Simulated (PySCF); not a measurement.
Ac (actinium, neutral) across methods

[Rn] 6d1 7s2, 2D determinant. All numbers are calculated (PySCF 2.14, the spin-free X2C one-electron Hamiltonian (Gaussian nucleus), in cc-pVDZ-X2C).

| method | E (hartree) | mean ε 7s α (eV) | mean ε 7s β (eV) | mean ε 6d α (eV) | Σ⟨r²⟩ (bohr²) | ⟨S²⟩ |
| --- | --- | --- | --- | --- | --- | --- |
| PBE0 | -25708.20 | -4.504 | -4.244 | -3.396 | 110.9 | 0.911 |
| LDA | -25693.66 | -4.156 | -3.896 | -2.607 | 110.3 | 0.792 |
| PBE | -25708.67 | -3.984 | -3.739 | -2.683 | 110.6 | 0.912 |
| UHF | -25701.34332 | -5.461 | -5.044 | -5.039 | 114.8 | 1.028 |

Spin-orbit coupling, absent here, splits the open shell strongly. ⟨S²⟩ = 0.91 against 0.75 shows spin contamination.
